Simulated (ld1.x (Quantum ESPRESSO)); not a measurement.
## Np: what ld1.x (Quantum ESPRESSO) 7.5 does with a changed input

Command:

```bash
ld1.x < Np.in > Np.out
```

Input:

```
&input
   title='Np', zed=93., rel=1, dft='PZ', iswitch=3,
   config='[Rn] 5f4 6d1 7s1.75 7p0',
   nld=4, rlderiv=3.60, eminld=-4.0, emaxld=5.0, deld=0.02
 /
 &inputp
   pseudotype=1, tm=.true., lloc=2,
   nlcc=.true., new_core_ps=.true., rcore=0.85,
   file_pseudopw='Np.pp', file_wfcaegen='ae.wfc', file_wfcncgen='nc.wfc'
 /
4
9S  1  0   1.75   0.00  3.15  3.15  0.0
6P  2  1   6.00   0.00  2.70  2.70  0.0
5F  4  3   4.00   0.00  1.00  1.00  0.0
6D  3  2   1.00   0.00  3.30  3.30  0.0
 &test
   configts(1)='5f4 6p6 6d1 7s1.75 7p0'
 /
```

This is an input that runs to its end, with one change: label 7S replaced by a shell that config does not hold.

Question: How does the run end?

Answer: The program refuses the input: "ld1_setup: no all electron for this ps".

```
Program LD1 v.7.5

 %%%%%%%%%%%%%%%%%%%%%%%%%%%%%%%%%%%%%%%%%%%%%%%%%%%%%%%%%%%%%%%%%%%%%%%%%%%%%%
     Error in routine ld1_setup (1):
     no all electron for this ps
 %%%%%%%%%%%%%%%%%%%%%%%%%%%%%%%%%%%%%%%%%%%%%%%%%%%%%%%%%%%%%%%%%%%%%%%%%%%%%%

     stopping ...
```
